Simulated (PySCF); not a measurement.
**Electron correlation in At (astatine, neutral)**

[Xe] 4f14 5d10 6s2 6p5, 2P determinant. Computed with PySCF 2.14 in aug-cc-pwCVDZ-PP with ECP60MDF (6s5p4d1f, 48 functions), with scalar relativity through the core potential. Frozen: 5s2 5p6 5d10; 7 electrons correlated.

| level | correlation energy (mhartree) |
| --- | --- |
| CCSD | -91.46 |
| (T) | -1.61 |
| CCSD(T) | -93.07 |
| CCSDT | -93.30 |

Diagnostics: T1 = 0.0072, D1 = 0.0173, largest double amplitude 0.032.

Spin-orbit coupling, absent here, splits the open shell strongly.

Cost of the coupled-cluster step: roughly 1.9 core-seconds, for 7 correlated electrons.

Iterations:

```
CC2 = 0
CCSD nocc = (np.int64(4), np.int64(3)), nmo = (39, 39)
frozen orbitals [[0, 1, 2, 3, 4, 5, 6, 7, 8], [0, 1, 2, 3, 4, 5, 6, 7, 8]]
max_cycle = 100
direct = 0
conv_tol = 1e-08
conv_tol_normt = 1e-06
diis_space = 8
diis_start_cycle = 0
Init t2, MP2 energy = -0.0799558912217315
Init E_corr(UCCSD) = -0.0799558912234055
cycle = 1  E_corr(UCCSD) = -0.0889950844376484  dE = -0.00903919321  norm(t1,t2) = 0.0342423
cycle = 2  E_corr(UCCSD) = -0.0907525382210708  dE = -0.00175745378  norm(t1,t2) = 0.0106693
cycle = 3  E_corr(UCCSD) = -0.091489671981256  dE = -0.00073713376  norm(t1,t2) = 0.00429827
cycle = 4  E_corr(UCCSD) = -0.0914636707820308  dE = 2.60011992e-05  norm(t1,t2) = 0.000700718
cycle = 5  E_corr(UCCSD) = -0.0914615392385887  dE = 2.13154344e-06  norm(t1,t2) = 0.000255438
cycle = 6  E_corr(UCCSD) = -0.0914634924624095  dE = -1.95322382e-06  norm(t1,t2) = 7.72847e-05
cycle = 7  E_corr(UCCSD) = -0.0914634516402334  dE = 4.08221761e-08  norm(t1,t2) = 1.92699e-05
cycle = 8  E_corr(UCCSD) = -0.0914634792094296  dE = -2.75691963e-08  norm(t1,t2) = 3.62604e-06
cycle = 9  E_corr(UCCSD) = -0.0914634784985965  dE = 7.10833115e-10  norm(t1,t2) = 7.49587e-07
UCCSD converged
E(UCCSD) = -261.446254095417  E_corr = -0.09146347849859651
UCCSD(T) correction = -0.00161236018920993
```
